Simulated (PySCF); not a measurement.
The numbers are results of PBE0-D4/def2-TZVP // PBE0-D4/def2-SVP run with PySCF, not measurements. Isolated molecules, 0 K electronic values unless said otherwise. One relaxed conformer stands for a flexible species; it need not be the lowest. Delta-SCF ions had no search for a lower state. Excitations are Tamm–Dancoff values on a coarser integration grid. The basis has no diffuse functions, so Rydberg states are missing or too high.

Reference species (SMILES): `C1C[C@H]2C[C@@]1(C[C@@H]2C=O)B` (neutral, multiplicity 1).

```
Item                                      Value
--------------------------------------  -------
HOMO–LUMO gap                           6.16 eV
S1–T1 gap (TDA)                         0.66 eV
S1 excitation (TDA)                     4.37 eV
vertical ionisation energy (Delta-SCF)  9.41 eV
```

Changed species: `[C@H]12[C@H]([C@](C=O)(CC1)CC2)B`.

Predict the effect on the HOMO–LUMO gap, S1–T1 gap (TDA), S1 excitation (TDA) and vertical ionisation energy (Delta-SCF).

the HOMO–LUMO gap drops by 0.47 eV, to 5.69 eV; the S1–T1 gap (TDA) falls by 0.02 eV, to 0.64 eV; the S1 excitation (TDA) decreases by 0.12 eV, to 4.25 eV; the vertical ionisation energy (Delta-SCF) falls by 0.10 eV, to 9.31 eV.
